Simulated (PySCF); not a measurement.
## Assigning NMR signals

Cartesian coordinates in Å; atom numbers follow the order of the lines, from 1:
```xyz
19

C     2.5350   -0.6332   -0.2176
N     1.3930    0.2188   -0.0562
C     1.4144    1.5772    0.0919
C     0.1493    2.0636    0.2203
C    -0.7288    0.9479    0.1471
C    -2.1137    0.7948    0.2111
C    -2.6425   -0.4709    0.1016
C    -1.8223   -1.5899   -0.0708
C    -0.4511   -1.4709   -0.1382
C     0.0908   -0.1955   -0.0273
H     2.5007   -1.1464   -1.1829
H     2.5675   -1.3864    0.5744
H     3.4433   -0.0343   -0.1698
H     2.3497    2.1054    0.0937
H    -0.1320    3.0897    0.3497
H    -2.7522    1.6560    0.3435
H    -3.7128   -0.6108    0.1471
H    -2.2761   -2.5669   -0.1527
H     0.1779   -2.3389   -0.2723
```

PySCF 2.14 calculation with coordinates at the GFN2-xTB level and PBE0/pcSseg-1 with gauge-including orbitals; relativity neglected, one conformer, no solvent model, rapidly exchanging positions averaged.

Chemical shifts δ = σref − σ; $^{13}$C (σ = 186.93 ppm), $^{1}$H (σ = 31.72 ppm) against TMS, all at this level.

Question: Assign these signals to the numbered atoms. $^{13}$C{$^{1}$H} NMR (computed): δ 140.2, 134.7, 132.5, 126.3, 126.2, 124.8, 112.5, 106.5, 34.5.

Answer: 
140.2 → C10, ring-fusion aromatic carbon
134.7 → C5, ring-fusion aromatic carbon
132.5 → C3, aromatic CH next to a ring nitrogen
126.3 → C6, aromatic CH: the aromatic region
126.2 → C8, aromatic CH
124.8 → C7, aromatic CH
112.5 → C9, aromatic CH
106.5 → C4, aromatic CH
34.5 → C1, methyl carbon bonded to N: pulled downfield by the heteroatom

C6 and C8; C8 and C7 lie closer than the usual error of such a calculation, so a measured spectrum could show them in the other order.

Question: Assign these signals to the numbered atoms. $^{1}$H NMR (400 MHz, computed): δ 7.99 (d, 1H), 7.53 (m, 1H), 7.46 (m, 1H), 7.46 (m, 1H), 6.92 (m, 1H), 6.71 (m, 1H), 3.90 (s, 3H).

Answer: 
7.99 → H16, hydrogen on an aromatic CH: the ring current deshields protons in the ring plane
7.53 → H18, hydrogen on an aromatic CH
7.46 → H17, hydrogen on an aromatic CH
7.46 → H19, hydrogen on an aromatic CH
6.92 → H14, hydrogen on an aromatic CH next to a ring nitrogen: aromatic region
6.71 → H15, hydrogen on an aromatic CH: it sits in the deshielding region of the aromatic ring current
3.90 → H11/H12/H13, hydrogen on a methyl carbon bonded to N: its carbon carries N, hence the downfield position

H18 and H17; H17 and H19 lie closer than the usual error of such a calculation, so a measured spectrum could show them in the other order.

Shifts are as computed. Against solution values, carbons near 30 ppm lie about +3 ppm off and those near 130 ppm about +5 ppm. Of 1211 compounds with measured shifts, 218 miss one by over three times the rms of a fit or turn the order of signals round; such compounds aren't used in these exercises. No couplings were computed; multiplicities are counted from neighbouring protons, with m where these are inequivalent, close in shift, in a saturated or five-membered ring or joined by F or P, and br s for small geminal =CH2 splittings.

Cost: the PBE0/pcSseg-1 NMR shielding run behind this (19 atoms in its input) took 28 s (wall time) on one thread (processor not recorded).
